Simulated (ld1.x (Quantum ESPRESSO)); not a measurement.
**Pseudopotential generation for palladium: ultrasoft, PBE, scalar-relativistic.**

ld1.x (Quantum ESPRESSO) 7.5 was run on this input:

```
&input
   title='Pd', zed=46., rel=1, dft='PBE', iswitch=3,
   config='[Kr] 4d9.5 5s0 5p0',
   nld=3, rlderiv=3.30, eminld=-3.0, emaxld=5.0, deld=0.02
 /
 &inputp
   pseudotype=3, tm=.true., lloc=-1, rcloc=3.00,
   nlcc=.true., rcore=2.05,
   which_augfun='PSQ', rmatch_augfun=1.40,
   file_pseudopw='Pd.UPF', file_wfcaegen='ae.wfc', file_wfcncgen='nc.wfc', file_beta='beta', file_chi='chi', file_wfcusgen='us.wfc'
 /
6
5S  1  0   0.00   0.00  2.05  2.15  0.0
5S  1  0   0.00  -0.05  2.05  2.15  0.0
5P  2  1   0.00   0.00  2.40  3.05  0.0
5P  2  1   0.00   0.15  2.40  3.05  0.0
4D  3  2   9.50   0.00  1.60  2.00  0.0
4D  3  2   0.00   0.15  1.60  2.00  0.0
 &test
   configts(1)='4d9.5 5s0 5p0'
 /
```

Command:

```bash
ld1.x < Pd.in > Pd.out
```

The program printed (shortened: banner, matrices, multipoles, cross overlaps and the repeated all-electron block are left out):

```
[... start of the log left out ...]
     s(3D/3D) =  1.000000  <r> =   0.3576  <r2> =    0.1526  r(max) =   0.2819
     s(4D/4D) =  1.000000  <r> =   1.5180  <r2> =    2.8790  r(max) =   1.1012
     s(5S/5S) =  1.000000  <r> =   3.1206  <r2> =   11.2161  r(max) =   2.5443
     s(5P/5P) =  1.000000  <r> =   4.4281  <r2> =   22.9197  r(max) =   3.5214

     ------------------------ End of All-electron run ------------------------

     --------------------- Generating US pseudopotential ---------------------

      Generating local potential from pseudized AE potential:
      Matching radius rcloc =   3.0000

      Local pseudo, rcloc= 2.993 Estimated cut-off energy=     2.66 Ry

      Computing core charge for nlcc:

       r > 2.06 : true rho core
       r < 2.06 : rho core = a sin(br)/r    a=   0.60  b=   1.36

      Integrated core pseudo-charge :   1.07
      Wfc-us  5S rcutus= 2.163  Estimated cut-off energy=    25.81 Ry
      Wfc-us  5S rcutus= 2.163  Estimated cut-off energy=     9.45 Ry
      Wfc-us  5P rcutus= 3.069  Estimated cut-off energy=     7.77 Ry
      Wfc-us  5P rcutus= 3.069  Estimated cut-off energy=     8.34 Ry
      Wfc-us  4D rcutus= 2.006  Estimated cut-off energy=    29.03 Ry
      Wfc-us  4D rcutus= 2.006  Estimated cut-off energy=    38.93 Ry

     Q pseudized with Bessel functions
     Expected ecutrho=     201.3142 due to l1=  2   l2=  2

 %%%%%%%%%%%%%%%%%%%%%%%%%%%%%%%%%%%%%%%%%%%%%%%%%%%%%%%%%%%%%%%%%%%%%%%%%%%%%%
     Error in routine chargeps (1):
     negative rho
 %%%%%%%%%%%%%%%%%%%%%%%%%%%%%%%%%%%%%%%%%%%%%%%%%%%%%%%%%%%%%%%%%%%%%%%%%%%%%%

     stopping ...
```

The run stopped because the spherical valence density built from the smooth waves and the augmentation charge turned negative at some radius.

The run took about 0.12 s on one core of a shared server CPU.
